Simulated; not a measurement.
Results of a calculation; reference values are marked as such.
Rn II, 85 electrons, occupied as [Hg] 6p5.

Level of theory: Dirac Kohn-Sham, PBE, spin-unpolarised, spherical densities, finite nucleus; open shells fill j = l - 1/2 first; Fermi nuclear charge, rms radius 5.6915 fm (a radial shooting solver on a logarithmic mesh with Libxc functionals).

Energy parts (eV):
| part | energy |
|---|---|
| total | -642504.27 |
| kinetic | 761093.70 |
| electron-nucleus | -1636047.40 |
| Hartree | 243986.40 |
| exchange-correlation | -11536.97 |

Orbitals (lengths in bohr, moments of r in powers of bohr):
| orbital | occ. | eigenvalue (eV) | <r^4> | <r^2> |
|---|---|---|---|---|
| 1s1/2 | 2 | -98364.27 | 2.787e-07 | 0.0003154 |
| 2s1/2 | 2 | -17903.19 | 0.00003909 | 0.004698 |
| 2p1/2 | 2 | -17235.18 | 0.00002275 | 0.003278 |
| 2p3/2 | 4 | -14484.75 | 0.00003891 | 0.004452 |
| 3s1/2 | 2 | -4396.866 | 0.001400 | 0.03039 |
| 3p1/2 | 2 | -4091.564 | 0.001201 | 0.02747 |
| 3p3/2 | 4 | -3469.504 | 0.001780 | 0.03371 |
| 3d3/2 | 4 | -2970.344 | 0.001149 | 0.02553 |
| 3d5/2 | 6 | -2840.092 | 0.001290 | 0.02721 |
| 4s1/2 | 2 | -1054.831 | 0.02968 | 0.1436 |
| 4p1/2 | 2 | -919.8338 | 0.03081 | 0.1446 |
| 4p3/2 | 4 | -763.4821 | 0.04452 | 0.1742 |
| 4d3/2 | 4 | -544.1529 | 0.04927 | 0.1777 |
| 4d5/2 | 6 | -515.0193 | 0.05479 | 0.1875 |
| 4f5/2 | 6 | -228.7533 | 0.07013 | 0.1937 |
| 4f7/2 | 8 | -221.7125 | 0.07408 | 0.1992 |
| 5s1/2 | 2 | -209.6424 | 0.6244 | 0.6632 |
| 5p1/2 | 2 | -160.6813 | 0.7967 | 0.7407 |
| 5p3/2 | 4 | -128.0110 | 1.186 | 0.9019 |
| 5d3/2 | 4 | -57.6997 | 2.595 | 1.278 |
| 5d5/2 | 6 | -53.2763 | 2.970 | 1.364 |
| 6s1/2 | 2 | -30.3860 | 21.52 | 3.813 |
| 6p1/2 | 2 | -18.6813 | 42.78 | 5.255 |
| 6p3/2 | 3 | -14.7482 | 71.28 | 6.761 |

The highest occupied level is 6p3/2 at -14.748 eV. The electron density at the nucleus is 3.76e+06 e/bohr^3.

The run behind this took 0.16 s of wall time on one thread (processor not recorded).
